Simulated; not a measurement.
All-electron atom: Nb II in [Kr] 4d4 (the NIST ground configuration). All-electron calculation, scalar-relativistic Kohn-Sham, r2SCAN, spin-polarised, spherical densities, finite nucleus; open shells are filled with parallel spins first (spin-orbit coupling, left out, can overturn this in heavy ions); meta-GGA in the generalised Kohn-Sham scheme; Fermi nuclear charge, rms radius 4.324 fm. Program: a radial shooting solver on a logarithmic mesh with Libxc functionals.

Unscreened Slater integrals over Kohn-Sham orbitals (hartree). They are taken over the spin-up orbitals. Empty in this configuration: 5s.

integral,value
"F0(4d,4d)",0.45351
"F2(4d,4d)",0.22201
"F4(4d,4d)",0.14280
"F0(4d,4p)",0.53680
"F2(4d,4p)",0.24950
"G1(4d,4p)",0.30291
"G3(4d,4p)",0.18272
"F0(4d,4s)",0.55451
"G2(4d,4s)",0.20863
"F0(4d,3d)",0.62647
"F2(4d,3d)",0.095915
"F4(4d,3d)",0.039280
"G0(4d,3d)",0.029890
"G2(4d,3d)",0.032947
"G4(4d,3d)",0.024613
"F0(4d,5s)",0.32022
"G2(4d,5s)",0.079907
"F0(4p,4p)",0.68490
"F2(4p,4p)",0.35986
"F0(4p,4s)",0.72267
"G1(4p,4s)",0.48876
"F0(4p,3d)",0.89011
"F2(4p,3d)",0.19772
"G1(4p,3d)",0.062642
"G3(4p,3d)",0.060091
"F0(4p,5s)",0.34233
"G1(4p,5s)",0.025073
"F0(4s,4s)",0.76821
"F0(4s,3d)",0.98025
"G2(4s,3d)",0.078256
"F0(4s,5s)",0.34647
"G0(4s,5s)",0.015788
"F0(3d,3d)",2.1053
"F2(3d,3d)",1.0344
"F4(3d,3d)",0.65665
"F0(3d,5s)",0.36844
"G2(3d,5s)",0.0081479
"F0(5s,5s)",0.27209

Derived for the open shells (J is the average intra-shell exchange parameter used in DFT+U). 4d: Racah B = F2/49 - 5 F4/441 = 0.002912 hartree, C = 35 F4/441 = 0.01133 hartree, C/B = 3.89, F4/F2 = 0.643, J = (F2 + F4)/14 = 0.02606 hartree.

Time and hardware: the calculation behind this took 0.18 s of wall time on one thread (processor not recorded).
